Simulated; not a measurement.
Computed with an electronic-structure code on PBE0-D4/def2-TZVP structures; ΔE is electronic, products minus reactants. CBS: MP2 limit from def2 TZ/QZ plus the TZ coupled-cluster correction, frozen cores. Functionals use def2-TZVPP. B3LYP here is the variant with VWN-RPA as its local correlation; programs differ in this. Elements past krypton have def2 core potentials. For Se, Sn outer-core shells are correlated without core-valence functions, which leaves a few kJ/mol of doubt a bond. Scalar relativity is left out up to krypton. One conformer a species, not always the lowest.

`[Cl][SnH2][SeH]` + `FCS` → `FC[S][SnH2][Cl]` + H₂Se  (ligand exchange at the Sn–Se bond)

(1) Is it downhill or uphill in electronic energy at CCSD(T)/CBS, and by how much? (Best estimate.)

(2) What do these levels give: PBE-D4, B3LYP-D4, ωB97X-V, ωB97M-V, r2SCAN, PBE0, B3LYP, HF/def2-TZVPP, MP2/def2-TZVPP, SCS-MP2/def2-TZVPP, HF/CBS(def2), CCSD/CBS(def2)? (An estimate is asked.)

Largest T1 diagnostic among the species: 0.012.

Answers

(1) The program gave: Uphill: ΔE = +18.6 kJ/mol.

(2) The program gave: PBE-D4 17.1, B3LYP-D4 17.4, ωB97X-V 17.2, ωB97M-V 17.3, r2SCAN 19.0, PBE0 22.4, B3LYP 23.5, HF/def2-TZVPP 27.1, MP2/def2-TZVPP 16.4, SCS-MP2/def2-TZVPP 17.5, HF/CBS(def2) 27.6, CCSD/CBS(def2) 20.7 kJ/mol.

In def2-TZVPP, CCSD(T) changes the Hartree–Fock value by −11.2 kJ/mol (the triples alone add −2.1 kJ/mol) and MP2 changes it by −10.8 kJ/mol. The D4 term adds −6.1 kJ/mol with B3LYP and −3.5 kJ/mol with PBE0; it sums over pairs of atoms, weighted by their polarisabilities, and B3LYP, whose exchange is more repulsive, gets the larger term.

Wall-clock times of runs on species here (3 to 9 atoms): PBE-D4/def2-TZVPP single point (4 runs), 0.8 to 4.9 s each on 2 to 4 threads; B97M-V/def2-TZVPP single point (3 runs), 2.3 to 6.5 s each on 2 threads; wB97M-V/def2-TZVPP single point (4 runs), 1.8 to 23 s each on 2 to 4 threads; CCSD(T)/def2-TZVPP single point (4 runs), 1.4 s to 8 min each on 2 to 4 threads. They ran on various AMD EPYC and Arm Neoverse processors (where recorded). Some hosts were shared, and the program was a development build.
